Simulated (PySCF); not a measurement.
Computed XPS line lists of a few unrelated compounds.

Theory: delta-SCF UKS SCAN, pcX-2 on the ionised atom, pcseg-1 elsewhere, spin-free X2C in PySCF. Geometries: PBE0-D3(BJ)/def2-SVP; isolated species, one conformer each.

Line lists (1s up to Mg, 2p3/2 beyond; areas count atoms within a level, one atom standing for each set equivalent by bonding):
1. C 1s: 290.57 (area 2), 292.10 (area 1) eV; O 1s: 537.50 eV; Si 2p3/2: 105.73 (area 1), 106.19 (area 2), 106.69 (area 1) eV
2. C 1s: 290.55 (area 1), 290.62 (area 1), 290.89 (area 1), 293.75 (area 1) eV; N 1s: 405.99 eV; O 1s: 536.90 eV
3. C 1s: 290.17 (area 1), 290.31 (area 1), 292.25 (area 1), 292.46 (area 1), 292.52 (area 1), 293.80 (area 1) eV; O 1s: 536.83 (area 1), 538.87 (area 1), 539.68 (area 1) eV

Structures:
A. `CC(C)O[SiH2][SiH]([SiH3])[SiH3]`
B. `O=C(N)CCC`
C. `O=C(/C=C\OC=C)OC`

**Question.** Which list belongs to which compound?

**Answer.** 
- 1 = A: no other candidate has this set of levels. C 1s: 290.57 methyl carbon (×2), 292.10 sp3 carbon bound to oxygen; O 1s: 537.50 silyl ether oxygen; Si 2p3/2: 105.73 SiH silicon, 106.19 SiH3 silicon (×2), 106.69 oxygen-bound silicon.
- 2 = B: no other candidate has this set of levels. C 1s: 290.55 chain CH2 carbon, 290.62 methyl carbon, 290.89 sp3 carbon next to a carbonyl, 293.75 amide carbonyl carbon; N 1s: 405.99 amide nitrogen; O 1s: 536.90 amide oxygen.
- 3 = C: no other candidate has this set of levels. C 1s: 290.17 terminal =CH2 carbon, 290.31 alkene CH carbon, 292.25 methoxy carbon, 292.46 vinylic carbon bearing oxygen, 292.52 vinylic carbon bearing oxygen, 293.80 ester carbonyl carbon; O 1s: 536.83 ester carbonyl oxygen, 538.87 ester single-bonded oxygen, 539.68 ether oxygen.

Spin–orbit and ligand-field terms were added within each 2p shell after the spin-free SCF. 2 of these hole states are spin-contaminated (⟨S²⟩ up to 0.88, against 0.75; counted from 0.85) and less certain.

Cost: 3 timed runs behind this (inputs of 15 to 24 atoms) took 48 s to 3.1 min of wall time each, on one thread of Arm Neoverse V1 (where recorded). Some hosts were shared, so the times are rough.
